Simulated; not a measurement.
Reaction (alkene loss): `CC(C)(C)[CH2][Hf]([F])([F])[F]` → `[CH3][Hf]([F])([F])[F]` + `C=C(C)C`

Isolated molecules relaxed with PBE0-D4/def2-TZVP; ΔE leaves out vibrations. CBS: MP2 limit from def2 TZ/QZ plus the TZ coupled-cluster correction, frozen cores. This one scheme is used for every species. Functionals use def2-TZVPP. HSE06 is defined as in plane-wave codes. def2 core potentials past Kr. For Hf outer-core shells are correlated without core-valence functions, which leaves a few kJ/mol of doubt a bond. Each species was taken in one conformer, which may not be the lowest.

`CC(C)(C)[CH2][Hf]([F])([F])[F]`:

Cartesian coordinates in Å:
```
C -1.351 -0.071 -0.700
C 0.067 0.431 -0.422
C 1.056 -0.335 -1.297
C 0.144 1.918 -0.765
C 0.411 0.219 1.063
Hf -0.136 -1.714 1.983
F 0.990 -1.865 3.508
F 0.186 -3.101 0.716
F -1.969 -1.555 2.472
H -1.431 -1.159 -0.571
H -1.646 0.135 -1.732
H -2.081 0.406 -0.040
H 0.827 -0.191 -2.356
H 1.027 -1.410 -1.095
H 2.078 0.014 -1.125
H 1.142 2.312 -0.558
H -0.075 2.090 -1.824
H -0.574 2.494 -0.174
H -0.140 0.953 1.675
H 1.474 0.430 1.243
```

`[CH3][Hf]([F])([F])[F]`:

Cartesian coordinates in Å:
```
C 1.120 -0.125 -0.232
Hf -1.023 0.114 0.212
F -1.773 1.037 -1.272
F -1.723 -1.643 0.406
F -1.125 1.120 1.822
H 1.609 0.847 -0.366
H 1.275 -0.703 -1.150
H 1.639 -0.647 0.580
```

`C=C(C)C`:

```xyz
12

C     1.270   -0.337   -0.812
C     0.177   -0.047   -0.113
C    -1.196   -0.351   -0.621
C     0.241    0.604    1.232
H     2.261   -0.111   -0.432
H     1.210   -0.809   -1.786
H    -1.728   -1.014    0.069
H    -1.170   -0.826   -1.603
H    -1.794    0.564   -0.696
H    -0.229   -0.029    1.992
H     1.268    0.803    1.538
H    -0.310    1.551    1.232
```

```csv
level,ΔE (kJ/mol),difference from CCSD(T)/CBS
revPBE-D4,78.8,-9.7
r2SCANh-D4,86.7,-1.8
r2SCAN0-D4,91.4,2.9
HSE06-D4,89.6,1.1
PBE,62.0,-26.5
revPBE,34.9,-53.6
BLYP,19.6,-68.9
r2SCAN0,85.2,-3.3
LC-ωPBE,85.6,-2.9
RPA@PBE/def2-TZVPP,92.1,3.6
CCSD/def2-SVP,100.7,12.2
CCSD(T)/def2-SVP,104.8,16.3
HF/def2-TZVPP,34.3,-54.2
CCSD/def2-TZVPP,85.9,-2.6
HF/CBS(def2),32.3,-56.2
CCSD/CBS(def2),83.2,-5.3
CCSD(T)/CBS,88.5,0
```

Largest T1 diagnostic among the species: 0.016.

From PBE to PBE0 (25 % exact exchange), in def2-TZVPP and without D4, ΔE moves by +12.9 kJ/mol. At CCSD(T), def2-SVP lies +16.3 kJ/mol from the extrapolated value and def2-TZVPP +2.7 kJ/mol.

CCSD(T)/CBS has its own doubt, a few kJ/mol and more with outer-core shells, so smaller differences from it don't rank the levels.

Wall-clock times of runs on species here (8 to 20 atoms): revPBE-D4/def2-TZVPP single point (3 runs), 1.4 to 3.4 s each on 4 threads, plus one NVIDIA H100 GPU for one of the runs; PBE0-D4/def2-TZVPP single point (3 runs), 1.8 to 3.8 s each on 4 threads, plus one NVIDIA H100 GPU for one of the runs; CCSD(T)/def2-SVP single point (3 runs), 2.5 to 7.5 s each on 4 threads, plus one NVIDIA H100 GPU for one of the runs; PBE0-D4/def2-TZVP vibrational analysis (2 runs), 71 to 95 s each on 4 threads. They ran on various AMD EPYC and Arm Neoverse processors. The hosts and some GPUs were shared, so the times are rough. The program was a development build.
